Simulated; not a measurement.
All-electron atom: Am19+ in [Kr] 4d10 4f14 5s2 5p5.75 5d8.25 (fractional occupations, a model configuration).

Calculated with a radial shooting solver on a logarithmic mesh with Libxc functionals: Dirac Kohn-Sham, exchange-only B88, spin-unpolarised, spherical densities, point nucleus; open shells fill j = l - 1/2 first.

Energy parts (Ry):
| part | energy |
|---|---|
| total | -60803.5876 |
| kinetic | 76126.3207 |
| electron-nucleus | -156226.2944 |
| Hartree | 20276.7218 |
| exchange | -980.3357 |

Orbitals (lengths in bohr, moments of r in powers of bohr; <r^-3> diverges for s and p1/2; r(max) is where P^2 peaks):
orbital	occ.	eigenvalue (Ry)	<r^-3>	<r^2>	r(max)	<1/r>	small-component weight
1s1/2	2	-9242.331	-	0.0002381	0.007638	130.7	1.38e-01
2s1/2	2	-1771.031	-	0.003491	0.04614	33.25	3.27e-02
2p1/2	2	-1709.931	-	0.002390	0.03264	33.10	3.28e-02
2p3/2	4	-1379.159	39740	0.003552	0.04199	23.65	2.73e-02
3s1/2	2	-473.3051	-	0.02261	0.1305	12.04	1.13e-02
3p1/2	2	-445.6591	-	0.02026	0.1206	11.92	1.12e-02
3p3/2	4	-368.7487	10000	0.02633	0.1391	9.420	9.61e-03
3d3/2	4	-325.7796	1786	0.01967	0.1067	9.323	9.50e-03
3d5/2	6	-310.4766	1348	0.02128	0.1115	8.837	9.11e-03
4s1/2	2	-143.9355	-	0.1038	0.2897	5.172	4.16e-03
4p1/2	2	-131.3827	-	0.1032	0.2854	5.055	4.05e-03
4p3/2	4	-110.9036	2702	0.1296	0.3207	4.196	3.43e-03
4d3/2	4	-91.16438	456.8	0.1276	0.3078	4.022	3.22e-03
4d5/2	6	-87.43007	335.3	0.1358	0.3177	3.851	3.08e-03
4f5/2	6	-61.48011	84.95	0.1258	0.2676	3.604	2.74e-03
4f7/2	8	-60.47220	79.20	0.1296	0.2719	3.540	2.68e-03
5s1/2	2	-53.42555	-	0.4195	0.5917	2.371	1.45e-03
5p1/2	2	-48.31940	-	0.4464	0.6053	2.269	1.36e-03
5p3/2	3.75	-42.87749	728.4	0.5456	0.6723	1.965	1.16e-03
5d3/2	4	-35.18657	111.5	0.6283	0.7091	1.794	1.01e-03
5d5/2	4.25	-34.28230	82.11	0.6607	0.7286	1.737	9.67e-04
6s1/2	0	-26.70817	-	1.388	1.116	1.252	5.96e-04
6p1/2	0	-24.58615	-	1.514	1.164	1.194	5.58e-04
6p3/2	0	-22.68702	261.6	1.770	1.268	1.078	5.01e-04

The highest occupied level is 5d5/2 at -466.43 eV. The density falls to 0.001 e/bohr^3 at r = 1.79 bohr. Summed over all electrons, <r^2> = 13.57 bohr^2, which gives a Langevin (diamagnetic) susceptibility term of -10.7 x 10^-6 cm^3/mol.

Time and hardware: the run behind this needed 0.17 s of wall time on one thread (processor not recorded).
